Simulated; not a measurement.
Program: an electronic-structure code.

The input (input.yaml):

```yaml
crystal:
  lattice:
    - [5.784133, 0.0, 0.0]
    - [2.892067, 5.009207, 0.0]
    - [0.0, 0.0, 16.722725]
  atoms:
    - { symbol: Ag, position: [0.1666667, 0.1666667, 0.0597989] }
    - { symbol: Ag, position: [0.6666667, 0.1666667, 0.0597989] }
    - { symbol: Ag, position: [0.1666667, 0.6666667, 0.0597989] }
    - { symbol: Ag, position: [0.6666667, 0.6666667, 0.0597989] }
    - { symbol: Ag, position: [-0.16771829, 0.33328765, 0.20572964] }
    - { symbol: Ag, position: [0.3339028, 0.33325884, 0.20574981] }
    - { symbol: Ag, position: [-0.16662368, 0.83276283, 0.20892412] }
    - { symbol: Ag, position: [0.33394394, 0.83160412, 0.20570767] }
    - { symbol: Ag, position: [-0.0055225, -0.00632682, 0.35126599] }
    - { symbol: Ag, position: [0.51114055, -0.00627608, 0.35127871] }
    - { symbol: Ag, position: [-0.00546941, 0.51027666, 0.35130795] }
    - { symbol: Ag, position: [0.50005211, 0.49930399, 0.34665982] }
    - { symbol: "N", position: [0.16673568, 0.16578579, 0.41872582] }
basis:
  ecutwfc: 420.0
kpoints:
  mp_grid: { grid: [3, 3, 1] }
hamiltonian:
  xc: pbe
  pseudopotentials: { kind: paw, paw: { folder: soft_1 } }
scf:
  occupations: { method: fermi_dirac, width: 0.05 }
  lower_state_search: "off"
  max_iter: 63
neb:
  images: 3
  f_tol: 0.05
  max_iterations: 8
  order_check: false
  spring: 0.05
  optimiser: fire
  constraints: [{ sites: [0, 1, 2, 3] }]
  final_atoms:
    - { symbol: Ag, position: [0.1666667, 0.1666667, 0.0597989] }
    - { symbol: Ag, position: [0.6666667, 0.1666667, 0.0597989] }
    - { symbol: Ag, position: [0.1666667, 0.6666667, 0.0597989] }
    - { symbol: Ag, position: [0.6666667, 0.6666667, 0.0597989] }
    - { symbol: Ag, position: [-0.16605602, 0.33160417, 0.20570767] }
    - { symbol: Ag, position: [0.33337636, 0.33276288, 0.20892412] }
    - { symbol: Ag, position: [-0.16609716, 0.83325889, 0.20574981] }
    - { symbol: Ag, position: [0.33228175, 0.8332877, 0.20572964] }
    - { symbol: Ag, position: [5.215e-05, -0.00069596, 0.34665982] }
    - { symbol: Ag, position: [0.49453063, 0.01027671, 0.35130795] }
    - { symbol: Ag, position: [0.01114059, 0.49372397, 0.35127871] }
    - { symbol: Ag, position: [0.49447754, 0.49367323, 0.35126599] }
    - { symbol: "N", position: [0.66673572, -0.33421416, 0.41872582] }
  n_images: 5
```

Command:

```bash
$ dft run input.yaml --threads 4 --pin off --max-ram 10240MiB --backend cpu --events-out ev --progress --plain --runs-dir out
```

What happens when this is run?

The input was rejected before any iteration.

```
Error: YAML parse error: error: line 53 column 3: unknown field `n_images`, expected one of images, spring, climbing, order_check, relax_end_points, f_tol, exx_force_gate, max_iterations, max_displacement, density_extrapolation, optimiser, initial_path, freeze_fraction, magnetization_jump, magnetization_bend, levels_near_fermi, parallel_images, constraints, final_atoms
  --> <input>:53:3
   |
51 |     - { symbol: Ag, position: [0.49447754, 0.49367323, 0.35126599] …
52 |     - { symbol: "N", position: [0.66673572, -0.33421416, 0.41872582…
53 |   n_images: 5
   |   ^ unknown field `n_images`, expected one of images, spring, climbing, order_check, relax_end_points, f_tol, exx_force_gate, max_iterations, max_displacement, density_extrapolation, optimiser, initial_path, freeze_fraction, magnetization_jump, magnetization_bend, levels_near_fermi, parallel_images, constraints, final_atoms
54 | checkpoint: { write: ck, compress: false, write_wavefunctions: fals…
```

The PBE path search behind this (13 atoms in its input) lasted 0.02 s of wall time on 4 threads of Intel Xeon Platinum 8488C (Sapphire Rapids). The host was shared, and the program was a development build.
